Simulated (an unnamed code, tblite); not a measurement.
Removing and adding an electron: Mo2(O2CCF3)4 (Mo₂C₈O₈F₁₂). Total charge 0; singlet. Geometry: PBE-D4/def2-SVP. The unnamed code, gas phase; energy differences of separate SCF runs; the oxidised species was run as a doublet alone; the reduced species was run as a doublet alone.

Cartesian coordinates in Å:
```
Mo 0.923 -0.123 0.501
Mo -0.947 0.065 -0.461
O 1.073 -2.133 -0.035
C 0.105 -2.615 -0.712
C 0.204 -4.072 -1.194
F 0.788 -4.093 -2.413
F 0.948 -4.803 -0.351
F -1.015 -4.622 -1.294
O -0.917 -1.933 -1.058
O 0.020 -0.669 2.299
C -1.255 -0.728 2.301
C -1.967 -1.066 3.622
F -3.144 -1.664 3.387
F -1.208 -1.873 4.377
F -2.193 0.077 4.305
O -1.970 -0.470 1.277
O 0.895 1.878 1.092
C -0.125 2.560 0.744
C -0.156 4.057 1.096
F 0.512 4.290 2.235
F -1.418 4.487 1.232
F 0.433 4.755 0.101
O -1.094 2.077 0.070
O 1.946 0.410 -1.238
C 1.231 0.664 -2.263
C 1.936 1.120 -3.552
F 3.176 0.616 -3.621
F 1.244 0.732 -4.633
F 2.018 2.469 -3.555
O -0.043 0.609 -2.260
```

In the def2 sets Mo takes a core potential; there is no spin–orbit coupling. The xTB rows come from tblite. Single mean-field runs in def2-TZVP are fitted with def2-universal-jkfit. HOMO above LUMO, or a gap near zero within one spin, warns that the state may not be the lowest or that an electron is smeared out.

| level | −HOMO (eV) | vertical IE (eV) | −LUMO (eV) | vertical EA (eV) | HOMO–LUMO gap (eV) | IE − EA (eV) | remarks |
| --- | --- | --- | --- | --- | --- | --- | --- |
| GFN1-xTB | 12.05 | 14.28 | 9.81 | 7.65 | 2.24 | 6.64 | – |
| PBE-D4/def2-TZVP | 5.94 | 8.23 | 3.63 | 1.27 | 2.31 | 6.96 | HOMO above zero (-1 doublet), gap within one spin near zero (-1 doublet), restricted SCF unstable in HF (singlet) |
| PBE0-D4/def2-TZVP | 6.69 | 8.15 | 2.93 | 1.56 | 3.77 | 6.59 | restricted SCF unstable in HF (singlet) |

Estimate the rows for GFN2-xTB, B97M-V/def2-TZVP.


| level | −HOMO (eV) | vertical IE (eV) | −LUMO (eV) | vertical EA (eV) | HOMO–LUMO gap (eV) | IE − EA (eV) | remarks |
| --- | --- | --- | --- | --- | --- | --- | --- |
| GFN2-xTB | 12.16 | 14.63 | 10.01 | 7.50 | 2.14 | 7.13 | – |
| B97M-V/def2-TZVP | 5.88 | 8.08 | 3.61 | 1.37 | 2.27 | 6.71 | HOMO above zero (-1 doublet), restricted SCF unstable in HF (singlet) |

   A HOMO above zero means that the electron is unbound at that level or that self-interaction error raises the level; the energy of removing that electron tells which. Raw xTB energy differences between charge states are shifted by several eV; the methods need an empirical correction for them. Sets without diffuse functions give affinities that are too small.

Wall time of the runs with 30 atoms in the input: PBE-D4/def2-TZVP single point in the unnamed code (3 runs), 14 to 84 s each on one NVIDIA H100 GPU, with 2 threads; PBE0-D4/def2-TZVP single point in the unnamed code (3 runs), 15 to 29 s each on one NVIDIA H100 GPU, with 2 threads; B97M-V/def2-TZVP single point in the unnamed code (3 runs), 21 to 33 s each on one NVIDIA H100 GPU, with 2 threads. They ran on 2 threads of AMD EPYC 7R13, plus one NVIDIA H100 GPU. Each time covers all that its run computed. The hosts and some GPUs were shared, and the unnamed code was a development build.
